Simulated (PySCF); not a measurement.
The PySCF input:
```python
from pyscf import gto, scf, mcscf, mp
import numpy

mol = gto.M(
    atom='''
Si   -1.396706   -0.088080    0.142042
F    -2.536000    0.251016   -0.910977
F    -0.851278    3.343850    1.834618
S     0.334464   -0.723468   -0.886903
B     1.730878   -0.183296    0.199097
O     1.677448    0.822391    1.085571
O     2.861480   -0.876663    0.025650
H    -1.927256   -0.949518    1.165272
H     0.896302    1.365485    1.181794
H     3.616596   -0.592871    0.542797
''',
    basis='sto-3g',
    charge=0,
    spin=0,
    verbose=4,
)

mf = scf.RHF(mol)
mf.kernel()
mc = mcscf.CASSCF(mf, 6, 4)
mc.fix_spin_(ss=0.0)
noons, natorbs = mcscf.addons.make_natural_orbitals(mp.MP2(mf).run())
mc.kernel(natorbs)
occ = numpy.linalg.eigvalsh(mc.fcisolver.make_rdm1(mc.ci, mc.ncas, mc.nelecas))[::-1]
ss = mc.fcisolver.spin_square(mc.ci, mc.ncas, mc.nelecas)[0]
print('natural occupations', occ.round(4), ' <S^2>', round(ss, 4))
```

**Question.** What does this run give for the SCF-reference dipole moment, total energy, nuclear repulsion energy, SCF-reference Mulliken (on the basis functions themselves) charges in atom order?

**Answer.** The Si1–F3 bond is stretched until it is broken: the CASSCF natural occupations include 1.01 and 0.99, a singlet pair of nearly unpaired electrons. The total energy is CASSCF's. The dipole moment and charges are those of the closed-shell RHF reference, which can't describe such a pair, so they don't show the real charge distribution at this geometry. 
```json
{
 "SCF-reference dipole moment": "3.06 D",
 "total_energy": "-1048.7354 Eh",
 "nuclear_repulsion_energy": "410.8988 Eh",
 "SCF-reference Mulliken (on the basis functions themselves) charges in atom order": "Si1 0.71, F2 -0.29, F3 -0.28, S4 -0.11, B5 0.42, O6 -0.40, O7 -0.38, H8 -0.13, H9 0.23, H10 0.23"
}
```
